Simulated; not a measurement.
Reactions of H$_{8}$N$_{2}$O$_{2}$Si$_{2}$ (`N[Si](N)(O)O[SiH3]`).

Program: an electronic-structure code. Geometries: PBE0-D4/def2-TZVP. ΔE: electronic, gas phase. CCSD(T)/CBS is the MP2 limit (def2-TZVPP, def2-QZVPP) plus CCSD(T) − MP2 in def2-TZVPP, frozen cores. This one scheme is used for every species. For Ge outer-core shells are correlated without core-valence functions, which leaves a few kJ/mol of doubt a bond. Scalar relativity is left out up to krypton. Each species was taken in one conformer, which may not be the lowest.

(1) Order these by ΔE at CCSD(T)/CBS, lowest first. (An estimate is asked.)
A. `N[Si](N)(O)O[SiH3]` + `C=C=C[SiH3]` → `N[Si](O)([SiH3])O[SiH3]` + `C=C=CN`
B. `N[Si](N)(O)O[SiH3]` + `[F][GeH]1[BH][CH2]1` → `[F][Ge]1([SiH3])[BH][CH2]1` + `N[Si](N)(O)O`
C. `N[Si](N)(O)O[SiH3]` + `[OH][GeH2][SiH3]` → `N[Si](N)(O)[SiH3]` + `[OH][GeH2][O][SiH3]`
D. `N[Si](N)(O)O[SiH3]` + NH₃ → `N[Si](N)(N)O` + silanol
E. `N[Si](N)(O)O[SiH3]` + `[SiH3]SS` → `[SiH3]SS[SiH3]` + `N[Si](N)(O)O`
F. `N[Si](N)(O)O[SiH3]` → `N[SiH2]O[SiH](N)O`
G. `N[Si](N)(O)O[SiH3]` → `NN` + `O[Si]O[SiH3]`

Largest T1 diagnostic: 0.014, for `O[Si]O[SiH3]`.

Answers

(1) F (+1.0 kcal/mol), E (+10.7 kcal/mol), D (+16.8 kcal/mol), B (+19.1 kcal/mol), C (+23.9 kcal/mol), A (+38.2 kcal/mol), G (+111.7 kcal/mol).

Wall-clock times of runs on species here: PBE0-D4/def2-TZVP vibrational analysis (12 runs), 7.5 s to 2.8 min each. They ran on 2 to 4 threads of various AMD EPYC, Arm Neoverse and Intel Xeon processors (where recorded). Some shared hosts; development build.
